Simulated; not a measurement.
All-electron atom: neutral iodine in [Kr] 4d10 5s2 5p5 (the NIST ground configuration). Calculated with a radial shooting solver on a logarithmic mesh with Libxc functionals: Dirac Kohn-Sham, LDA (Slater exchange, VWN5 correlation), spin-unpolarised, spherical densities, point nucleus; open shells are shared between the two j in proportion to 2j + 1.

Normalised radial functions P(r) = r R(r) (large component), r in bohr:

r           4p3/2    5s1/2    5p1/2
0.002932   0.0067   0.0574   0.0042
0.004776   0.0166   0.0806   0.0086
0.007718   0.0394   0.1044   0.0175
0.01257    0.0902   0.1171   0.0358
0.02032    0.1873   0.0942   0.0685
0.03284    0.3385   0.0078   0.1158
0.05349    0.4766  -0.1310   0.1518
0.08645    0.3683  -0.1834   0.1014
0.1408    -0.2073   0.0321  -0.0903
0.2276    -0.7246   0.2810  -0.2236
0.3708    -0.0557  -0.0394   0.0438
0.5992     1.1534  -0.4244   0.3477
0.9761     1.0100   0.1881  -0.0593
1.577      0.2608   0.8175  -0.6519
2.57       0.0163   0.5481  -0.6290
4.153      0.0002   0.1276  -0.2563
6.765      0.0000   0.0077  -0.0393
10.93      0.0000   0.0001  -0.0016
17.81      0.0000   0.0000  0.0000

4p3/2: eigenvalue -123.85 eV, 2 radial nodes at r = 0.122, 0.378 bohr, <r> = 0.802 bohr, 90 % of the charge inside 1.17 bohr. 5s1/2: eigenvalue -17.633 eV, 4 radial nodes at r = 0.0338, 0.134, 0.359, 0.883 bohr, <r> = 1.96 bohr, 90 % of the charge inside 2.87 bohr. 5p1/2: eigenvalue -7.954 eV, 3 radial nodes at r = 0.116, 0.353, 0.936 bohr, <r> = 2.38 bohr, 90 % of the charge inside 3.60 bohr.

The calculation behind this took 0.14 s of wall time on one thread (processor not recorded).
